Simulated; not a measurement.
Reactions of `CC(C)[NH][Zr]([F])([F])[NH]C(C)C`.

Program: an electronic-structure code. Geometries: PBE0-D4/def2-TZVP. ΔE: electronic, gas phase. CCSD(T)/CBS is the MP2 limit (def2-TZVPP, def2-QZVPP) plus CCSD(T) − MP2 in def2-TZVPP, frozen cores. This one scheme is used for every species. Elements past krypton have def2 core potentials. For Ga, Zr outer-core shells are correlated without core-valence functions, which leaves a few kJ/mol of doubt a bond. Scalar relativity is left out up to krypton. Each species was taken in one conformer, which may not be the lowest. Close contacts that the SMILES don't draw, and that count in the energies: H···Zr 2.69 Å in `CC[N](C)[Zr]([F])([F])[N](C)CC`.

```tsv
reaction	HF/CBS(def2) (eV)	CCSD(T)/CBS(def2) (eV)
`CC(C)[NH][Zr]([F])([F])[NH]C(C)C` + `[F][GaH][F]` → `CC(C)[NH][Zr]([F])([F])[F]` + `CC(C)[NH][GaH][F]`	-0.76	-0.75
`CC(C)[NH][Zr]([F])([F])[NH]C(C)C` → `C[N](C)[Zr]([F])([F])[NH]C(C)(C)C`	0.42	0.36
`CC(C)[NH][Zr]([F])([F])[NH]C(C)C` + H–F → `CC(C)[NH][Zr]([F])([F])[F]` + `CC(C)N`	-1.47	-1.06
`CC(C)[NH][Zr]([F])([F])[NH]C(C)C` → `CC[N](C)[Zr]([F])([F])[N](C)CC`	0.81	0.81
```

Largest T1 diagnostic: 0.015, for `CC(C)[NH][Zr]([F])([F])[F]`.

Wall-clock times of runs on species here: CCSD(T)/def2-TZVPP single point (8 runs), 0.25 s to 1.7 min each. They ran on 2 to 11 threads of AMD EPYC 7R13 or Arm Neoverse V2 (where recorded), plus one NVIDIA H100 GPU for 5 of the runs. Some shared hosts and GPUs; development build.
